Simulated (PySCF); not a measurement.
Ligand exchange on a metal centre used in film growth or etching (Zn N(CH3)2-SH). Isolated molecules, 0 K electronic values unless said otherwise. One relaxed conformer stands for each flexible species; it need not be the lowest.

All values below come from TPSSh-D3(BJ)/def2-TZVP // PBE-D3(BJ)/def2-SVP in PySCF 2.14.0. All candidates: neutral, multiplicity 1. 

```json
{
 "HOMO–LUMO gap": "4.46 eV",
 "HOMO": "-5.04 eV",
 "LUMO": "-0.58 eV"
}
```

Task: Identify which member has these values.
(A) [Zn(N(CH3)2)2]
(B) [Zn(N(CH3)2)(SH)]
(C) [Zn(SH)2]

Result: A, [Zn(N(CH3)2)2]. The others give [Zn(SH)2]: 5.46 eV, -6.86 eV, -1.40 eV; [Zn(N(CH3)2)(SH)]: 4.30 eV, -5.27 eV, -0.98 eV
